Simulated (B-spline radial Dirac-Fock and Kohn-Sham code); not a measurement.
Electron momentum distribution of Ac¹⁰⁺: Compton profiles

System: the Ac¹⁰⁺ ion, configuration [Xe] 4f14 5d10 6s1.

These are calculated numbers from an atomic code on a B-spline grid; the model is the impulse approximation on Dirac-Fock orbitals of the configuration average with a finite nucleus. pz is in atomic units of momentum; subshell profiles are per electron, for a selection of subshells; open shells are spread over both j values by their weights.

| pz | J total | J 3d5/2 | J 4p1/2 | J 4f7/2 | J 6s1/2 |
| --- | --- | --- | --- | --- | --- |
| 0 | 6.474 | 0.0262 | 0.0767 | 0.0511 | 0.496 |
| 0.14 | 6.457 | 0.0262 | 0.0767 | 0.0511 | 0.483 |
| 0.2 | 6.440 | 0.0262 | 0.0767 | 0.0511 | 0.470 |
| 0.29 | 6.403 | 0.0262 | 0.0767 | 0.0511 | 0.442 |
| 0.41 | 6.338 | 0.0262 | 0.0767 | 0.0511 | 0.395 |
| 0.58 | 6.221 | 0.0262 | 0.0767 | 0.0511 | 0.315 |
| 0.82 | 6.033 | 0.0262 | 0.0766 | 0.0511 | 0.204 |
| 1.2 | 5.726 | 0.0262 | 0.0764 | 0.0511 | 0.0913 |
| 1.6 | 5.374 | 0.0262 | 0.0759 | 0.0511 | 0.0597 |
| 2.3 | 4.571 | 0.0262 | 0.0736 | 0.0510 | 0.0526 |
| 3.3 | 3.391 | 0.0262 | 0.0664 | 0.0506 | 0.0163 |
| 4.7 | 2.510 | 0.0262 | 0.0492 | 0.0480 | 0.00717 |
| 6.7 | 1.843 | 0.0258 | 0.0233 | 0.0390 | 0.00332 |
| 9.5 | 1.126 | 0.0243 | 0.00692 | 0.0229 | 0.000823 |
| 13 | 0.6584 | 0.0201 | 0.00526 | 0.00945 | 0.000590 |
| 19 | 0.3231 | 0.0112 | 0.00265 | 0.00178 | 9.06e-05 |
| 27 | 0.1496 | 0.00381 | 0.000445 | 0.000207 | 6.65e-05 |
| 39 | 0.05930 | 0.000653 | 0.000295 | 1.22e-05 | 1.40e-05 |
| 55 | 0.02307 | 7.45e-05 | 0.000162 | < 1e-6 | 2.43e-06 |
| 78 | 0.008638 | 5.55e-06 | 4.55e-05 | < 1e-6 | 2.08e-06 |

J(0) = 6.474. The 5d5/2 subshell gives the largest part, 14 %.

Mean momentum ⟨p⟩ by subshell (a.u.): 1s1/2 105, 2s1/2 37.2, 2p1/2 48.4, 2p3/2 39.7, 3s1/2 18.5, 3p1/2 22.1, 3p3/2 19.5, 3d3/2 23.4, 3d5/2 22.6, 4s1/2 9.85, 4p1/2 11.1, 4p3/2 10.0, 4d3/2 11.2, 4d5/2 10.9, 4f5/2 11.8, 4f7/2 11.6, 5s1/2 4.77, 5p1/2 5.13, 5p3/2 4.66, 5d3/2 4.76, 5d5/2 4.62, 6s1/2 2.47.
